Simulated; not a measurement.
The numbers below are computed, except where a source is named.
Pm, 61 electrons, occupied as [Xe] 4f5 6s2. Level of theory: scalar-relativistic Kohn-Sham, exchange-only PBE, spin-unpolarised, spherical densities, finite nucleus; Fermi nuclear charge, rms radius 4.962 fm (a radial shooting solver on a logarithmic mesh with Libxc functionals).

Normalised radial functions P(r) = r R(r), r in bohr:

```
   r/bohr * 5s (the largest magnitude, 0.982, reaches the edge; | marks zero)
 0.001307                             |*
 0.001533                             |*
 0.001785                             | *
 0.002095                             | *
 0.002439                             | *
 0.002862                             | *
 0.003332                             |  *
  0.00391                             |  *
 0.004552                             |  *
 0.005342                             |  *
 0.006219                             |   *
 0.007239                             |   *
 0.008496                             |   *
  0.00989                             |   *
  0.01161                             |   *
  0.01351                             |   *
  0.01586                             |   *
  0.01846                             |  *
  0.02166                             | *
  0.02522                             |*
  0.02959                             *
  0.03445                           * |
  0.04043                         *   |
  0.04707                        *    |
  0.05479                       *     |
   0.0643                      *      |
  0.07485                       *     |
  0.08784                        *    |
   0.1023                           * |
     0.12                             | *
   0.1397                             |    *
   0.1639                             |       *
   0.1909                             |         *
    0.224                             |        *
   0.2607                             |    *
   0.3035                            *|
   0.3562                     *       |
   0.4147                *            |
   0.4866               *             |
   0.5665                  *          |
   0.6648                          *  |
    0.774                             |     *
   0.9083                             |                *
    1.057                             |                       *
    1.241                             |                          *
    1.445                             |                         *
    1.695                             |                     *
    1.973                             |               *
    2.297                             |          *
    2.696                             |     *
    3.139                             |  *
    3.683                             |*
    4.288                             |*
    5.032                             *
    5.858                             *
    6.874                             *
    8.003                             *
    9.391                             *
    10.93                             *
    12.83                             *
    14.94                             *
```

5s: eigenvalue -40.881 eV, 4 radial nodes at r = 0.0284, 0.112, 0.295, 0.702 bohr, <r> = 1.44 bohr, 90 % of the charge inside 2.08 bohr.

Time and hardware: the run behind this needed 0.26 s of wall time on one thread (processor not recorded).
